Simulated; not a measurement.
Values are calculated unless marked as measured or tabulated.
U XXX, configuration [Kr] 4d10 4f14 5s2 5p1 (the NIST ground configuration). Code: a radial shooting solver on a logarithmic mesh with Libxc functionals. Model: Dirac Kohn-Sham, PBE, spin-unpolarised, spherical densities, finite nucleus; open shells are shared between the two j in proportion to 2j + 1; Fermi nuclear charge, rms radius 5.8571 fm. Some entries of the table are withheld. Estimate them.

orbital      occ.  eigenvalue (hartree)  <1/r> (bohr^-1)  <r> (bohr)
1s1/2           2             -4280.371            122.4     0.01366
2s1/2           2             -823.7923              (1)     0.05654
2p1/2           2             -796.3829            30.96     0.04575
2p3/2           4             -655.6416            22.80     0.05597
3s1/2           2             -229.5658            11.29      0.1470
3p1/2           2             -216.9271              (2)      0.1380
3p3/2           4             -184.4049              (3)      0.1563
3d3/2           4             -164.1180              (4)      0.1347
3d5/2           6             -157.5005              (5)      0.1402
4s1/2           2             -79.29813            4.874      0.3178
4p1/2           2             -73.54806              (6)      0.3155
4p3/2           4             -64.90595              (7)      0.3504
4d3/2           4             -55.66026            3.867      0.3454
4d5/2           6             -54.04369            3.717      0.3556
4f5/2           6             -41.90800            3.477      0.3394
4f7/2           8             -41.47294            3.421      0.3442
5s1/2           2             -37.03120            2.370         (8)
5p1/2    0.333333             -34.58885            2.292      0.6292
5p3/2    0.666667             -31.91101            2.042      0.6811
5d3/2           0             -28.05537            1.916      0.7100
5d5/2           0             -27.55465            1.868      0.7239
6s1/2           0             -21.77176            1.415       1.022

Answer. 
(1) 2s1/2 <1/r> (bohr^-1): 30.97
(2) 3p1/2 <1/r> (bohr^-1): 11.21
(3) 3p3/2 <1/r> (bohr^-1): 9.048
(4) 3d3/2 <1/r> (bohr^-1): 8.953
(5) 3d5/2 <1/r> (bohr^-1): 8.516
(6) 4p1/2 <1/r> (bohr^-1): 4.771
(7) 4p3/2 <1/r> (bohr^-1): 4.036
(8) 5s1/2 <r> (bohr): 0.6162

Cost: the run behind this took 0.15 s (wall time) on one thread (processor not recorded).
